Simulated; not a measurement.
Values are calculated unless marked as measured or tabulated.
All-electron atom: Th54+ in [Kr] (the NIST ground configuration).

Level of theory: scalar-relativistic Kohn-Sham, BLYP, spin-polarised, spherical densities, finite nucleus; Fermi nuclear charge, rms radius 5.7848 fm (a radial shooting solver on a logarithmic mesh with Libxc functionals).

Energy parts (Ry):
part                        energy
total                  -48417.3328
kinetic                 57080.4755
electron-nucleus      -113717.8185
Hartree                  8891.3628
exchange-correlation     -671.3525

Orbitals (lengths in bohr, moments of r in powers of bohr; <r^-3> diverges for s and p1/2; r(max) is where P^2 peaks):
orbital,occ.,eigenvalue (Ry),<r^-3>,<1/r>,r(max),<r>
1s,2,-8296.449,-,117.9,0.008454,0.01410
2s,2,-1715.154,-,27.81,0.04994,0.05917
2p,6,-1471.857,43370,23.51,0.04240,0.05479
3s,2,-583.5734,-,10.42,0.1403,0.1508
3p,6,-515.0232,10820,9.214,0.1421,0.1537
3d,10,-455.5710,1232,8.569,0.1156,0.1390
4s,2,-276.7147,-,5.045,0.2973,0.3013
4p,6,-251.2763,3695,4.583,0.3107,0.3140

The highest occupied level is 4p at -3418.8 eV. The density falls to 0.001 e/bohr^3 at r = 0.82 bohr. For comparison, the ionisation energy in NIST's Atomic Spectra Database is 3375 eV (theoretical). In exact Kohn-Sham theory the highest level is minus the ionisation energy, but local and semilocal functionals leave it too shallow, through self-interaction and a potential that decays too fast; potentials with the right tail come closer. Summed over all electrons, <r^2> = 1.346 bohr^2, which gives a Langevin (diamagnetic) susceptibility term of -1.07 x 10^-6 cm^3/mol.

Beside tabulated values, note that scalar-relativistic runs lack spin-orbit coupling.

Cost: the run behind this took 0.24 s of wall time on one thread (processor not recorded).
